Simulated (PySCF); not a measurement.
Ranking problems on computed properties.

All species are isolated and taken at one optimised geometry, non-relativistic unless stated; the electronic structure was computed with PySCF and density fitting.

The conformers computed, where there is a choice (atom-mapped SMILES and torsion angles):
- `[CH:1]#[C:2][C:3]#[C:4][CH2:5][CH2:6][CH:7]=[CH2:8]`: C4–C5–C6–C7 179°, C5–C6–C7–C8 119°
- `[CH3:1][CH2:2][CH2:3][N:4]([CH3:5])[CH3:6]`: C1–C2–C3–N4 -173°, C2–C3–N4–C5 -66°
- `[CH2:1]=[CH:2][Si@@H:3]([NH:4][CH:5]=[O:6])[CH:7]([CH3:8])[CH3:9]`: C1–C2–Si3–N4 -61°, C2–Si3–N4–C5 -62°, Si3–N4–C5–O6 0°, C2–Si3–C7–C8 55°
- `[OH:1][CH:2]1[CH2:3][O:4][CH2:5]1`: H–O1–C2–C3 50°
- `[CH3:1][CH:2]([CH3:3])[N:4]([CH3:5])[CH3:6]`: C1–C2–N4–C5 -73°
- `[CH2:1]=[C:2](/[CH:3]=[CH:4]/[CH3:5])[B:6]([Cl:7])[Cl:8]`: C1–C2–C3–C4 165°, C1–C2–B6–Cl7 145°

The conformers of `O=S1(=O)CCCCCC1` aren't listed.

(1) Rank by lowest singlet excitation, highest first (TDDFT PBE0/def2-SVPD at PBE0-D3(BJ)/def2-SVP geometries).
A. `C#CC#CCCC=C`
B. `C1COCO1`
C. `CCCN(C)C`
D. `C1=C\C=C/C=C\C=C/1`

(2) Rank by lowest triplet excitation (Tamm–Dancoff), lowest first (TDA PBE0/def2-SVPD at PBE0-D3(BJ)/def2-SVP geometries).
A. `C1=C\C=C/C=C\C=C/1`
B. `C1OCOC1`
C. `C(C)(N(C)C)C`
D. `OC1COC1`
E. `C=C[Si@@H](NC=O)C(C)C`
F. `O=S1(=O)CCCCCC1`
G. `CCCN(C)C`

(3) Rank by smallest rotational constant, lowest first (PBE0-D3(BJ)/def2-SVP).
A. `C=C[Si@@H](NC=O)C(C)C`
B. `OC1COC1`
C. `CCCN(C)C`
D. `C(=C\C(B(Cl)Cl)=C)/C`
E. `C1COCO1`

(4) Rank by HOMO–LUMO gap, lowest first (PBE0/def2-SVPD at PBE0-D3(BJ)/def2-SVP geometries).
A. `OC1COC1`
B. `C1COCO1`
C. `O=S1(=O)CCCCCC1`
D. `[NH3]->[Cu][c]1ccccc1`
E. `C1=C\C=C/C=C\C=C/1`
F. `C=C[Si@@H](NC=O)C(C)C`

(5) By how much do the two ends of that ranking differ?

(6) Rank by vertical ionisation energy, highest first (ΔSCF PBE0/def2-SVPD at PBE0-D3(BJ)/def2-SVP geometries).
A. `[NH3]->[Cu][c]1ccccc1`
B. `OC1COC1`
C. `C1=C\C=C/C=C\C=C/1`
D. `C=C[Si@@H](NC=O)C(C)C`
E. `C1COCO1`
F. `CC(C)N(C)C`

(7) Rank by HOMO energy, lowest first (PBE0/def2-SVPD at PBE0-D3(BJ)/def2-SVP geometries).
A. `[NH3]->[Cu][c]1ccccc1`
B. `C#CC#CCCC=C`
C. `N(C)(C)C(C)C`
D. `CCCN(C)C`
E. `O=S1(=O)CCCCCC1`
F. `C=C[Si@@H](NC=O)C(C)C`
G. `O1COCC1`
H. `C1=C\C=C/C=C\C=C/1`

## Answers

(1) B (6.95 eV), C (5.76 eV), A (4.66 eV), D (3.46 eV).

(2) A (2.56 eV), E (4.05 eV), C (5.36 eV), G (5.57 eV), D (6.64 eV), B (6.78 eV), F (7.15 eV).

(3) D (0.650 GHz), A (0.722 GHz), C (1.556 GHz), B (3.652 GHz), E (4.363 GHz).

(4) E (4.72 eV), D (4.88 eV), F (6.88 eV), A (8.02 eV), B (8.15 eV), C (8.30 eV).

(5) By 3.58 eV, between `O=S1(=O)CCCCCC1` and `C1=C\C=C/C=C\C=C/1`.

(6) B (9.88 eV), E (9.72 eV), D (9.26 eV), C (7.98 eV), F (7.83 eV), A (7.47 eV).

(7) E (-8.05 eV), F (-7.54 eV), G (-7.43 eV), B (-7.15 eV), H (-6.18 eV), D (-6.07 eV), C (-5.89 eV), A (-5.68 eV).

Wall times with 11 to 22 atoms in the input: TDDFT PBE0/def2-SVPD (9 runs), 39 s to 9.7 min each; PBE0-D3(BJ)/def2-SVP geometry optimisation (5 runs), 22 s to 2.1 min each. They ran on one thread of Arm Neoverse V1 or Intel Xeon 6975P-C (where recorded). This isn't a like-for-like benchmark. Some hosts were shared with other jobs.
